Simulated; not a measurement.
Results of a calculation; reference values are marked as such.
All-electron atom: Be in [He] 2s2.

Level of theory: Dirac Kohn-Sham, PBE, spin-unpolarised, spherical densities, point nucleus; speed of light set to 13703.6 atomic units (100 times the physical value, a model run) (a radial shooting solver on a logarithmic mesh with Libxc functionals).

Energy parts (hartree):
| part | energy |
|---|---|
| total | -14.62995 |
| kinetic | 14.55833 |
| electron-nucleus | -33.63805 |
| Hartree | 7.16878 |
| exchange-correlation | -2.71901 |

Orbitals (lengths in bohr, moments of r in powers of bohr; <r^-3> diverges for s and p1/2; r(90%) holds 90 % of the orbital's charge):
| orbital | occ. | eigenvalue (hartree) | <r^-3> | <1/r> | <r^2> | r(90%) | small-component weight |
|---|---|---|---|---|---|---|---|
| 1s1/2 | 2 | -3.90261 | - | 3.661 | 0.2417 | 0.760 | 1.79e-08 |
| 2s1/2 | 2 | -0.20612 | - | 0.5438 | 8.148 | 4.14 | 1.50e-09 |
| 2p1/2 | 0 | -0.07421 | - | 0.4194 | 13.24 | 5.48 | 9.61e-10 |
| 2p3/2 | 0 | -0.07421 | 0.2769 | 0.4194 | 13.24 | 5.48 | 9.61e-10 |

The highest occupied level is 2s1/2 at -5.609 eV. The density falls to 0.001 e/bohr^3 at r = 4.12 bohr.

Cost: the calculation behind this took 0.04 s of wall time on one thread of Arm Neoverse V2. The host was shared with other jobs, which can slow a run.
